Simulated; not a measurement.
The numbers below are computed, except where a source is named.
Species: Sg3+. Configuration: [Rn] 5f14 6d3. Level of theory: non-relativistic Kohn-Sham, PBE, spin-polarised, spherical densities, point nucleus; open shells are filled with parallel spins first (spin-orbit coupling, left out, can overturn this in heavy ions); relativity is left out, which matters for an element this heavy (a radial shooting solver on a logarithmic mesh with Libxc functionals).

Unscreened Slater integrals over Kohn-Sham orbitals (cm^-1). They are taken over the spin-up orbitals. Empty in this configuration: 7s.

integral    value
F0(6d,6d)  103180
F2(6d,6d)   55756
F4(6d,6d)   37509
F0(6d,6p)  115420
F2(6d,6p)   59393
G1(6d,6p)   70994
G3(6d,6p)   44616
F0(6d,5f)  128510
F2(6d,5f)   37234
F4(6d,5f)   18313
G1(6d,5f)   13064
G3(6d,5f)   11573
G5(6d,5f)  9263.5
F0(6d,6s)  118760
G2(6d,6s)   49764
F0(6d,7s)   75493
G2(6d,7s)   16166
F0(6p,6p)  135070
F2(6p,6p)   74477
F0(6p,5f)  160950
F2(6p,5f)   60048
G2(6p,5f)   26217
G4(6p,5f)   21185
F0(6p,6s)  141180
G1(6p,6s)   98170
F0(6p,7s)   79071
G1(6p,7s)  6301.2
F0(5f,5f)  243130
F2(5f,5f)  123310
F4(5f,5f)   81796
F6(5f,5f)   60604
F0(5f,6s)  173430
G3(5f,6s)   29926
F0(5f,7s)   83790
G3(5f,7s)  3370.8
F0(6s,6s)  148460
F0(6s,7s)   80055
G0(6s,7s)  3924.3
F0(7s,7s)   65011

Derived for the open shells (J is the average intra-shell exchange parameter used in DFT+U). 6d: Racah B = F2/49 - 5 F4/441 = 712.6 cm^-1, C = 35 F4/441 = 2977 cm^-1, C/B = 4.18, F4/F2 = 0.673, J = (F2 + F4)/14 = 6662 cm^-1.

Time and hardware: the run behind this needed 0.28 s of wall time on one thread (processor not recorded).
